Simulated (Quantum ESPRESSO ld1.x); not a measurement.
Species: the americium ion Am43+. Configuration: [Kr] 4d10 4f6. All-electron calculation, scalar-relativistic Kohn-Sham, LDA (Slater exchange, VWN5 correlation), spin-polarised, spherical densities, point nucleus; open shells are filled with parallel spins first. Program: ld1.x of Quantum ESPRESSO 7.5.

Normalised radial functions P(r) = r R(r), r in bohr:

r	4f up	4f down
0.0005283	0.0000	0.0000
0.0006716	0.0000	0.0000
0.0008537	0.0000	0.0000
0.001085	0.0000	0.0000
0.00138	0.0000	0.0000
0.001754	0.0000	0.0000
0.00223	0.0000	0.0000
0.002835	0.0000	0.0000
0.003603	0.0000	0.0000
0.004581	0.0000	0.0000
0.005823	0.0001	0.0001
0.007403	0.0002	0.0002
0.009411	0.0004	0.0004
0.01196	0.0010	0.0010
0.01521	0.0024	0.0024
0.01933	0.0056	0.0056
0.02478	0.0131	0.0131
0.0315	0.0288	0.0288
0.04004	0.0614	0.0614
0.0509	0.1255	0.1254
0.06471	0.2437	0.2435
0.08226	0.4440	0.4435
0.1046	0.7492	0.7480
0.1329	1.1523	1.1499
0.169	1.5854	1.5811
0.2148	1.9075	1.9016
0.2731	1.9531	1.9491
0.3472	1.6475	1.6487
0.4414	1.0967	1.1027
0.5611	0.5410	0.5476
0.7133	0.1813	0.1853
0.9068	0.0370	0.0382

4f up: eigenvalue -2062.0 eV, 0 radial nodes, <r> = 0.294 bohr, 90 % of the charge inside 0.441 bohr. 4f down (empty): eigenvalue -2047.3 eV, 0 radial nodes, <r> = 0.295 bohr, 90 % of the charge inside 0.443 bohr.

Time and hardware: the run behind this took 0.83 s on one thread (processor not recorded).
